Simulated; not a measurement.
Reaction (redistribution): `C=[CH][SnH2][CH3]` + `N[SiH2]CF` → `C=[CH][SnH]([CH3])[F]` + `C[SiH2]N`

Calculated with an electronic-structure code (gas phase, PBE0-D4/def2-TZVP geometries, no zero-point term in ΔE). CCSD(T)/CBS adds triple-zeta CCSD(T) − MP2 to the extrapolated MP2 energy (def2 sets, frozen cores). Elements past krypton have def2 core potentials. For Sn outer-core shells are correlated without core-valence functions, which leaves a few kJ/mol of doubt a bond. Each species was taken in one conformer, which may not be the lowest.

```csv
species,MP2/def2-TZVPP energy (Eh)
`C=[CH][SnH2][CH3]`,-332.45462
`N[SiH2]CF`,-485.05886
`C=[CH][SnH]([CH3])[F]`,-431.64294
`C[SiH2]N`,-385.94215
```

**Question.** Work out ΔE.

**Answer.** ΔE = (-431.64294) + (-385.94215) − (-332.45462) − (-485.05886) = -0.07161 Eh = -188.0 kJ/mol. CCSD(T)/CBS gives -187.9 kJ/mol.

Largest T1 diagnostic among the species: 0.013.

Leaving LDA and LC-ωPBE aside and taking each functional with its dispersion term where it has one, the values, not all of them listed here, spread over 9.0 kJ/mol, from B97M-V to revPBE-D4. LDA lies +11.2 kJ/mol from PBE without D4. At CCSD(T), def2-SVP lies +19.0 kJ/mol from the extrapolated value and def2-TZVPP +10.8 kJ/mol.

Wall-clock times of runs on species here (10 to 12 atoms): revPBE-D4/def2-TZVPP single point (4 runs), 0.9 to 2.1 s each; PBE0-D4/def2-TZVP vibrational analysis (4 runs), 77 s to 2.2 min each. They ran on 2 to 4 threads of various AMD EPYC, Arm Neoverse and Intel Xeon processors (where recorded). Some hosts were shared with other jobs. The program was a development build.
